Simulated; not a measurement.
Results of a calculation; reference values are marked as such.
Polarisability of the astatine ion At2+, [Hg] 6p3, at imaginary frequency. Level of theory: scalar-relativistic Kohn-Sham, PBE, spin-polarised, spherical densities, finite nucleus; open shells are filled with parallel spins first (spin-orbit coupling, left out, can overturn this in heavy ions); Fermi nuclear charge, rms radius 5.5391 fm (a radial shooting solver on a logarithmic mesh with Libxc functionals). Response by self-consistent Sternheimer equations with the Hartree and adiabatic LDA kernel, the relativistic mass of each level held fixed and spin-orbit coupling left out.

| w (hartree) | alpha1(iw) (bohr^3) |
|---|---|
| 0.00266 | 15.95 |
| 0.0143 | 15.94 |
| 0.0360 | 15.89 |
| 0.0697 | 15.73 |
| 0.118 | 15.34 |
| 0.186 | 14.54 |
| 0.280 | 13.14 |
| 0.413 | 11.04 |
| 0.605 | 8.477 |
| 0.892 | 5.928 |
| 1.35 | 3.815 |
| 2.12 | 2.249 |
| 3.59 | 1.138 |
| 6.94 | 0.4326 |
| 17.5 | 0.1029 |

Static values: alpha1 = 15.95 bohr^3 (2.363 angstrom^3; uncoupled 25.73). C6 = 131.9, triple-dipole C9 = 1470 atomic units. One-pole (London) frequency 4 C6 / (3 alpha1^2) = 0.691 hartree, against 0.883 for minus the highest occupied eigenvalue.

The run behind this needed 3.8 s on one thread (processor not recorded).
